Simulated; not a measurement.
`CB(O)[SeH]` + NH₃ → `NB(O)[SeH]` + CH₄  (ligand exchange at a B–C bond)

Gas-phase electronic energies from the program, PBE0-D4/def2-TZVP geometries. CCSD(T)/CBS adds triple-zeta CCSD(T) − MP2 to the extrapolated MP2 energy (def2 sets, frozen cores). This one scheme is used for every species. Functionals use def2-TZVPP. HSE06 is defined as in plane-wave codes. For Se outer-core shells are correlated without core-valence functions, which leaves a few kJ/mol of doubt a bond. Scalar relativity is left out up to krypton. Each species was taken in one conformer, which may not be the lowest.

Is it downhill or uphill in electronic energy at CCSD(T)/CBS, and by how much? (Estimate.)

The calculation gave: Downhill: ΔE = -0.91 eV.

What do these levels give: BLYP-D4, B97M-V, PBE0-D4, r2SCAN0-D4, HSE06-D4, ωB97X-V, revPBE, BLYP, CAM-B3LYP, LC-ωPBE, SCS-MP2/def2-QZVPP, CCSD/CBS(def2)? (Estimate.)

Computed: BLYP-D4 -0.95, B97M-V -0.92, PBE0-D4 -0.92, r2SCAN0-D4 -0.95, HSE06-D4 -0.92, ωB97X-V -0.93, revPBE -0.88, BLYP -0.95, CAM-B3LYP -1.00, LC-ωPBE -0.95, SCS-MP2/def2-QZVPP -0.94, CCSD/CBS(def2) -0.92 eV.

Largest T1 diagnostic among the species: 0.011.

Leaving LDA and LC-ωPBE aside and taking each functional with its dispersion term where it has one, the values, not all of them listed here, spread over 0.11 eV, from BHLYP-D4 to revPBE-D4. LDA lies −0.04 eV from PBE without D4. From BLYP to BHLYP (50 % exact exchange), in def2-TZVPP and without D4, ΔE moves by −0.06 eV.

Wall times of runs on species here (4 to 9 atoms): BLYP-D4/def2-TZVPP single point (4 runs), 0.25 to 1.8 s each; PBE0-D4/def2-TZVP vibrational analysis (4 runs), 1.7 to 97 s each. They ran on 2 to 4 threads of various AMD EPYC, Arm Neoverse and Intel Xeon processors (where recorded). Some hosts were shared, so the times are rough. The program was a development build.
